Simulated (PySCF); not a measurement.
# Substituent effects on heavy-element NMR

GIAO PBE0/pcSseg-1 with x2c-TZVPall-2c (s decontracted) on the heavy atoms, X2C, PBE0-D3(BJ)/def2-SVP geometries, gas phase, PySCF. M is the heaviest atom of each compound, L the lightest kind of atom bonded to it; the spin change is spin–orbit less spin-free X2C; one conformer each, equivalent atoms averaged; a dash stands where the basis or a missing run makes a value unusable.

Known, with spin–orbit coupling:
| compound | M | σ(M), ppm | δ(M), ppm (reference) | L | σ(L), ppm | spin change at L, ppm | size of Vzz(M), au | ρ(M) less the first compound's, bohr⁻³ |
| --- | --- | --- | --- | --- | --- | --- | --- | --- |
| cis-Ru(CN)2(CO)4 | Ru | 613 | -2412 (RuO4) | C | 81.0 | +14.9 | 0.80 | – |

Order these by σ(Ru) at this level, least shielded first.
A. trans-Ru(SiH3)2(CO)4
B. trans-RuCl2(CO)4
C. trans-RuMe2(CO)4
D. cis-RuH2(CO)4

## Answers

B (-741 ppm), C (907 ppm), D (1363 ppm), A (1494 ppm).

All values:
| compound | M | σ(M), ppm | δ(M), ppm (reference) | L | σ(L), ppm | spin change at L, ppm | size of Vzz(M), au | ρ(M) less the first compound's, bohr⁻³ |
| --- | --- | --- | --- | --- | --- | --- | --- | --- |
| trans-RuMe2(CO)4 | Ru | 907 | -2706 (RuO4) | C | 219.5 | +9.3 | 1.75 | -0.2 |
| cis-RuH2(CO)4 | Ru | 1363 | -3161 (RuO4) | H | 38.53 | +2.10 | 0.84 | +0.1 |
| trans-RuCl2(CO)4 | Ru | -741 | -1061 (RuO4) | C | -12.5 | +13.4 | 0.74 | -1.6 |
| trans-Ru(SiH3)2(CO)4 | Ru | 1494 | -3292 (RuO4) | C | -29.1 | +11.2 | 1.45 | 0.0 |

Timing: 10 timed runs behind this (inputs of 11 to 17 atoms) took 2.9 to 15 min of wall time each (median 7.2 min), on one thread of various Arm Neoverse processors. The hosts were shared with other jobs, which can slow a run.
